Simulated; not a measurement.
The dubnium ion Db88+, configuration [Ne] 3s2 3p5. All-electron calculation, Dirac Kohn-Sham, PBEsol, spin-unpolarised, spherical densities, finite nucleus; open shells fill j = l - 1/2 first; Fermi nuclear charge, rms radius 5.96 fm (estimated from 0.836 A^(1/3) + 0.57 fm). Program: a radial shooting solver on a logarithmic mesh with Libxc functionals.

Unscreened Slater integrals over Kohn-Sham orbitals (cm^-1). Large and small components are both included. Empty in this configuration: 3d3/2.

| integral | value |
|---|---|
| F0(3p3/2,3p3/2) | 1606100 |
| F2(3p3/2,3p3/2) | 785930 |
| F0(3p3/2,3p1/2) | 1726900 |
| G2(3p3/2,3p1/2) | 746050 |
| F0(3p3/2,3s1/2) | 1667000 |
| G1(3p3/2,3s1/2) | 1047100 |
| F0(3p3/2,2p3/2) | 2130100 |
| F2(3p3/2,2p3/2) | 574580 |
| G0(3p3/2,2p3/2) | 236970 |
| G2(3p3/2,2p3/2) | 257690 |
| F0(3p3/2,3d3/2) | 1714500 |
| F2(3p3/2,3d3/2) | 788160 |
| G1(3p3/2,3d3/2) | 769020 |
| G3(3p3/2,3d3/2) | 524450 |
| F0(3p1/2,3p1/2) | 1897600 |
| F0(3p1/2,3s1/2) | 1810400 |
| G1(3p1/2,3s1/2) | 1072600 |
| F0(3p1/2,2p3/2) | 2432100 |
| G2(3p1/2,2p3/2) | 285040 |
| F0(3p1/2,3d3/2) | 1877500 |
| G1(3p1/2,3d3/2) | 1039600 |
| F0(3s1/2,3s1/2) | 1743400 |
| F0(3s1/2,2p3/2) | 2251500 |
| G1(3s1/2,2p3/2) | 242330 |
| F0(3s1/2,3d3/2) | 1797900 |
| G2(3s1/2,3d3/2) | 718870 |
| F0(2p3/2,2p3/2) | 4206800 |
| F2(2p3/2,2p3/2) | 1991300 |
| F0(2p3/2,3d3/2) | 2395700 |
| F2(2p3/2,3d3/2) | 811210 |
| G1(2p3/2,3d3/2) | 718960 |
| G3(2p3/2,3d3/2) | 414720 |
| F0(3d3/2,3d3/2) | 1907100 |
| F2(3d3/2,3d3/2) | 974260 |

Run time: the calculation behind this took 0.07 s on one thread (processor not recorded).
